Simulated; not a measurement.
Reactions of CH7InN2, SMILES `[CH3][In]([NH2])[NH2]`.

Isolated molecules relaxed with PBE0-D4/def2-TZVP; ΔE leaves out vibrations. CCSD(T)/CBS adds triple-zeta CCSD(T) − MP2 to the extrapolated MP2 energy (def2 sets, frozen cores). This one scheme is used for every species, atoms too. Open shells (•) are unrestricted, without spin–orbit coupling. Spin–orbit coupling would lower the free atoms: a little for C; strongly for In. Elements past krypton have def2 core potentials. For Br, In outer-core shells are correlated without core-valence functions, so the limit isn't a true one: a few kJ/mol of doubt a bond, and 10 to 20 or more in all where bonds break to atoms. Scalar relativity is left out up to krypton. One conformer a species, not always the lowest.

Order these by ΔE at CCSD(T)/CBS, lowest first. (An estimate is asked.)
A. `[CH3][In]([NH2])[NH2]` + `CCC` → `C[CH](C)[In]([NH2])[NH2]` + CH₄
B. `[CH3][In]([NH2])[NH2]` + `CC(C)F` → `C[CH](C)[In]([NH2])[NH2]` + `CF`
C. `[CH3][In]([NH2])[NH2]` + HBr → `[CH3][In]([NH2])[Br]` + NH₃
D. `[CH3][In]([NH2])[NH2]` → `N[CH2][InH][NH2]`
E. `[CH3][In]([NH2])[NH2]` → C• + 7 H• + In• + 2 N•
F. `[CH3][In]([NH2])[NH2]` + HBr → `[NH2][In]([NH2])[Br]` + CH₄
G. `[CH3][In]([NH2])[NH2]` + `C[O][In]([F])[Cl]` → `C[O][In]([NH2])[NH2]` + `[CH3][In]([F])[Cl]`
H. `[CH3][In]([NH2])[NH2]` + `O[SiH3]` → `[CH3][In]([NH2])[O][SiH3]` + NH₃

F (-162.6 kJ/mol), C (-142.4 kJ/mol), H (-55.9 kJ/mol), G (-24.3 kJ/mol), A (+9.0 kJ/mol), B (+51.9 kJ/mol), D (+117.7 kJ/mol), E (+3576.1 kJ/mol).

Largest T1 diagnostic: 0.016, for `C[O][In]([F])[Cl]`.

Wall-clock times of runs on species here (2 to 17 atoms): PBE0-D4/def2-TZVP relaxation (16 runs), 0.85 to 83 s each on 2 to 4 threads, plus one NVIDIA H100 GPU for 2 of the runs; PBE0-D4/def2-TZVP vibrational analysis (14 runs), 1.7 s to 3.9 min each on 2 to 4 threads, plus one NVIDIA H100 GPU for one of the runs. They ran on various AMD EPYC, Arm Neoverse and Intel Xeon processors (where recorded). Some hosts and some GPUs were shared, so the times are rough. The program was a development build.
